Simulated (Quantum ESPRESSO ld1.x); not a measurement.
Input file for ld1.x (Quantum ESPRESSO 7.5):

```
 &input
    atom='Po',
    iswitch=1,
    rel=1,
    lsd=1,
    dft='PW',
    config='[Hg] 6p3.75 7p0.25 7s0 6d0',
    verbosity='high',
    prefix='ld1',
    max_out_wfc=37,
    file_charge='ld1.rho',
 /
```

Output:

```
     Program LD1 v.7.5 starts

     --------------------------- All-electron run ----------------------------

     scalar relativistic calculation

     atomic number is 84.00
     dft =PW   lsd =1 sic =0 latt =0  beta=0.20 tr2=1.0E-14
     Exchange-correlation= PW
                           (   1   4   0   0   0   0   0)
     mesh =2131 r(mesh) = 100.40211 a.u. xmin = -8.00 dx = 0.00800
     1 Ry =  13.60569312 eV, c = 137.03599908

     n l     nl                  e(Ry)          e(Ha)          e(eV)
     1 0     1S 1( 1.00)   -6851.512531920   -3425.756265960 -93219.5769377
     2 0     2S 1( 1.00)   -1236.741799327    -618.370899664 -16826.7293940
     2 1     2P 1( 3.00)   -1055.074271465    -527.537135732 -14355.0167595
     3 0     3S 1( 1.00)    -300.204746740    -150.102373370  -4084.4936582
     3 1     3P 1( 3.00)    -248.509442707    -124.254721353  -3381.1432156
     4 0     4S 1( 1.00)     -69.834483177     -34.917241589   -950.1465475
     4 1     4P 1( 3.00)     -52.901500266     -26.450750133   -719.7615784
     3 2     3D 1( 5.00)    -197.390052259     -98.695026130  -2685.6284766
     5 0     5S 1( 1.00)     -12.750956475      -6.375478237   -173.4856008
     5 1     5P 1( 3.00)      -7.911414247      -3.955707123   -107.6402744
     4 2     4D 1( 5.00)     -33.815701290     -16.907850645   -460.0860545
     6 0     6S 1( 1.00)      -1.389477679      -0.694738840    -18.9048069
     5 2     5D 1( 5.00)      -2.555685246      -1.277842623    -34.7718692
     4 3     4F 1( 7.00)     -12.848530650      -6.424265325   -174.8131651
     6 1     6P 1( 3.00)      -0.544230767      -0.272115383     -7.4046368
     7 1     7P 1( 0.25)      -0.039783508      -0.019891754     -0.5412822
     7 0     7S 1( 0.00)      -0.108677811      -0.054338905     -1.4786369
     6 2     6D 1( 0.00)      -0.015907872      -0.007953936     -0.2164376
     1 0     1S 2( 1.00)   -6851.509788329   -3425.754894165 -93219.5396092
     2 0     2S 2( 1.00)   -1236.740538972    -618.370269486 -16826.7122460
     2 1     2P 2( 3.00)   -1055.072358301    -527.536179151 -14354.9907296
     3 0     3S 2( 1.00)    -300.203090364    -150.101545182  -4084.4711221
     3 1     3P 2( 3.00)    -248.507624701    -124.253812350  -3381.1184804
     4 0     4S 2( 1.00)     -69.831855801     -34.915927901   -950.1108002
     4 1     4P 2( 3.00)     -52.898645747     -26.449322874   -719.7227407
     3 2     3D 2( 5.00)    -197.388399251     -98.694199626  -2685.6059863
     5 0     5S 2( 1.00)     -12.743731735      -6.371865868   -173.3873032
     5 1     5P 2( 3.00)      -7.903031546      -3.951515773   -107.5262220
     4 2     4D 2( 5.00)     -33.812553080     -16.906276540   -460.0432209
     6 0     6S 2( 1.00)      -1.313548683      -0.656774341    -17.8717403
     5 2     5D 2( 5.00)      -2.535909461      -1.267954730    -34.5028059
     4 3     4F 2( 7.00)     -12.845076746      -6.422538373   -174.7661723
     6 1     6P 2( 0.75)      -0.461135036      -0.230567518     -6.2740618
     7 1     7P 2( 0.00)      -0.032456111      -0.016228055     -0.4415879
     7 0     7S 2( 0.00)      -0.089214200      -0.044607100     -1.2138210
     6 2     6D 2( 0.00)      -0.009936033      -0.004968017     -0.1351866

     final scf error:  3.4E-15 reached in  29 iterations

     Etot =  -44361.941770 Ry,  -22180.970885 Ha, -603574.966068 eV
     Total magnetization:    2.50 Bohr mag.

     Ekin =   50511.570475 Ry,   25255.785237 Ha,  687244.927037 eV
     Encl = -111059.170260 Ry,  -55529.585130 Ha,-1511036.989053 eV
     Eh   =   16967.894676 Ry,    8483.947338 Ha,  230859.967906 eV
     Exc  =    -782.236661 Ry,    -391.118330 Ha,  -10642.871958 eV

     normalization and overlap integrals

     s(1S/1S) =  1.000000  <r> =   0.0155  <r2> =    0.0003  r(max) =   0.0095
     s(1S/2S) = -0.043258
     s(1S/3S) = -0.018970
     s(1S/4S) = -0.009488
     s(1S/5S) = -0.004470
     s(1S/6S) = -0.001664
     s(1S/7S) = -0.000461
     s(2S/2S) =  1.000000  <r> =   0.0654  <r2> =    0.0051  r(max) =   0.0553
     s(2S/3S) = -0.012309
     s(2S/4S) = -0.005861
     s(2S/5S) = -0.002731
     s(2S/6S) = -0.001015
     s(2S/7S) = -0.000281
     s(2P/2P) =  1.000000  <r> =   0.0597  <r2> =    0.0044  r(max) =   0.0464
     s(2P/3P) = -0.009504
     s(2P/4P) = -0.004296
     s(2P/5P) = -0.001875
     s(2P/6P) = -0.000565
     s(2P/7P) = -0.000093
     s(3S/3S) =  1.000000  <r> =   0.1688  <r2> =    0.0326  r(max) =   0.1565
     s(3S/4S) = -0.004306
     s(3S/5S) = -0.001934
     s(3S/6S) = -0.000714
     s(3S/7S) = -0.000197
     s(3P/3P) =  1.000000  <r> =   0.1712  <r2> =    0.0340  r(max) =   0.1565
     s(3P/4P) = -0.003587
     s(3P/5P) = -0.001509
     s(3P/6P) = -0.000453
     s(3P/7P) = -0.000075
     s(4S/4S) =  1.000000  <r> =   0.3703  <r2> =    0.1547  r(max) =   0.3483
     s(4S/5S) = -0.001382
     s(4S/6S) = -0.000500
     s(4S/7S) = -0.000138
     s(4P/4P) =  1.000000  <r> =   0.3957  <r2> =    0.1778  r(max) =   0.3713
     s(4P/5P) = -0.001098
     s(4P/6P) = -0.000323
     s(4P/7P) = -0.000053
     s(3D/3D) =  1.000000  <r> =   0.1552  <r2> =    0.0282  r(max) =   0.1271
     s(3D/4D) = -0.002631
     s(3D/5D) = -0.000901
     s(3D/6D) = -0.000039
     s(5S/5S) =  1.000000  <r> =   0.8084  <r2> =    0.7319  r(max) =   0.7506
     s(5S/6S) = -0.000308
     s(5S/7S) = -0.000084
     s(5P/5P) =  1.000000  <r> =   0.9206  <r2> =    0.9548  r(max) =   0.8396
     s(5P/6P) = -0.000191
     s(5P/7P) = -0.000031
     s(4D/4D) =  1.000000  <r> =   0.4145  <r2> =    0.1982  r(max) =   0.3743
     s(4D/5D) = -0.000724
     s(4D/6D) = -0.000031
     s(6S/6S) =  1.000000  <r> =   2.0451  <r2> =    4.7169  r(max) =   1.7810
     s(6S/7S) = -0.000038
     s(5D/5D) =  1.000000  <r> =   1.1782  <r2> =    1.6018  r(max) =   1.0012
     s(5D/6D) = -0.000016
     s(4F/4F) =  1.000000  <r> =   0.4291  <r2> =    0.2191  r(max) =   0.3346
     s(6P/6P) =  1.000000  <r> =   2.7426  <r2> =    8.6164  r(max) =   2.2823
     s(6P/7P) = -0.000012
     s(7P/7P) =  1.000000  <r> =  12.2977  <r2> =  171.9033  r(max) =  10.7745
     s(7S/7S) =  1.000000  <r> =   6.8188  <r2> =   54.2853  r(max) =   5.3291
     s(6D/6D) =  1.000000  <r> =  14.4950  <r2> =  247.6052  r(max) =  13.2657
     s(1S/1S) =  1.000000  <r> =   0.0155  <r2> =    0.0003  r(max) =   0.0095
     s(1S/2S) = -0.043258
     s(1S/3S) = -0.018970
     s(1S/4S) = -0.009488
     s(1S/5S) = -0.004470
     s(1S/6S) = -0.001686
     s(1S/7S) = -0.000403
     s(2S/2S) =  1.000000  <r> =   0.0654  <r2> =    0.0051  r(max) =   0.0553
     s(2S/3S) = -0.012309
     s(2S/4S) = -0.005861
     s(2S/5S) = -0.002731
     s(2S/6S) = -0.001028
     s(2S/7S) = -0.000246
     s(2P/2P) =  1.000000  <r> =   0.0597  <r2> =    0.0044  r(max) =   0.0464
     s(2P/3P) = -0.009504
     s(2P/4P) = -0.004297
     s(2P/5P) = -0.001875
     s(2P/6P) = -0.000561
     s(2P/7P) = -0.000085
     s(3S/3S) =  1.000000  <r> =   0.1688  <r2> =    0.0326  r(max) =   0.1565
     s(3S/4S) = -0.004306
     s(3S/5S) = -0.001934
     s(3S/6S) = -0.000723
     s(3S/7S) = -0.000173
     s(3P/3P) =  1.000000  <r> =   0.1712  <r2> =    0.0340  r(max) =   0.1565
     s(3P/4P) = -0.003587
     s(3P/5P) = -0.001510
     s(3P/6P) = -0.000449
     s(3P/7P) = -0.000068
     s(4S/4S) =  1.000000  <r> =   0.3703  <r2> =    0.1547  r(max) =   0.3483
     s(4S/5S) = -0.001382
     s(4S/6S) = -0.000506
     s(4S/7S) = -0.000121
     s(4P/4P) =  1.000000  <r> =   0.3957  <r2> =    0.1778  r(max) =   0.3713
     s(4P/5P) = -0.001098
     s(4P/6P) = -0.000321
     s(4P/7P) = -0.000049
     s(3D/3D) =  1.000000  <r> =   0.1552  <r2> =    0.0282  r(max) =   0.1271
     s(3D/4D) = -0.002631
     s(3D/5D) = -0.000905
     s(3D/6D) = -0.000020
     s(5S/5S) =  1.000000  <r> =   0.8084  <r2> =    0.7316  r(max) =   0.7506
     s(5S/6S) = -0.000311
     s(5S/7S) = -0.000074
     s(5P/5P) =  1.000000  <r> =   0.9201  <r2> =    0.9534  r(max) =   0.8396
     s(5P/6P) = -0.000190
     s(5P/7P) = -0.000029
     s(4D/4D) =  1.000000  <r> =   0.4145  <r2> =    0.1982  r(max) =   0.3743
     s(4D/5D) = -0.000727
     s(4D/6D) = -0.000016
     s(6S/6S) =  1.000000  <r> =   2.0341  <r2> =    4.6740  r(max) =   1.7668
     s(6S/7S) = -0.000034
     s(5D/5D) =  1.000000  <r> =   1.1723  <r2> =    1.5833  r(max) =   1.0012
     s(5D/6D) = -0.000009
     s(4F/4F) =  1.000000  <r> =   0.4290  <r2> =    0.2191  r(max) =   0.3346
     s(6P/6P) =  1.000000  <r> =   2.7903  <r2> =    8.9924  r(max) =   2.2823
     s(6P/7P) = -0.000011
     s(7P/7P) =  1.000000  <r> =  13.1754  <r2> =  197.1685  r(max) =  11.4866
     s(7S/7S) =  1.000000  <r> =   7.4046  <r2> =   64.2180  r(max) =   5.6813
     s(6D/6D) =  1.000000  <r> =  17.0006  <r2> =  333.2949  r(max) =  15.0772

     ------------------------ End of All-electron run ------------------------
```

Run on one thread of a shared host, so times are rough (Intel(R) Xeon(R) Processor @ 2.60GHz): 0.94 s of CPU time, 1 s wall, 29 iterations on 2131 mesh points.
